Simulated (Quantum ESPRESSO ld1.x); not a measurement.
The plutonium ion Pu74+, configuration [Ar] 3d2.

Method: scalar-relativistic Kohn-Sham, LDA (Slater exchange, Perdew-Zunger correlation), spin-polarised, spherical densities, point nucleus; open shells are filled with parallel spins first; computed with ld1.x of Quantum ESPRESSO 7.5.

Energy parts (eV):
total: -628154.8
kinetic: 775483.4
electron-nucleus: -1459870.3
Hartree: 62891.6
exchange-correlation: -6659.6

Orbitals (lengths in bohr, moments of r in powers of bohr; r(90%) holds 90 % of the orbital's charge):
orbital  occ.  eigenvalue (eV)  r(90%)
1s up       1      -128532.480  0.0245
1s down     1      -128532.036  0.0245
2s up       1       -29125.278  0.0861
2s down     1       -29111.165  0.0861
2p up       3       -25079.763  0.0843
2p down     3       -25067.377  0.0843
3s up       1       -11261.845   0.199
3s down     1       -11244.140   0.199
3p up       3       -10109.907   0.206
3p down     3       -10092.796   0.206
3d up       2        -9303.297   0.189
3d down     0        -9282.044   0.190

The highest occupied level is 3d up at -9303.3 eV. Summed over all electrons, <r^2> = 0.2393 bohr^2, which gives a Langevin (diamagnetic) susceptibility term of -0.19 x 10^-6 cm^3/mol.

Cost: the run behind this needed 0.73 s on one thread of Intel Xeon at 2.6 GHz. The host was shared with other jobs.
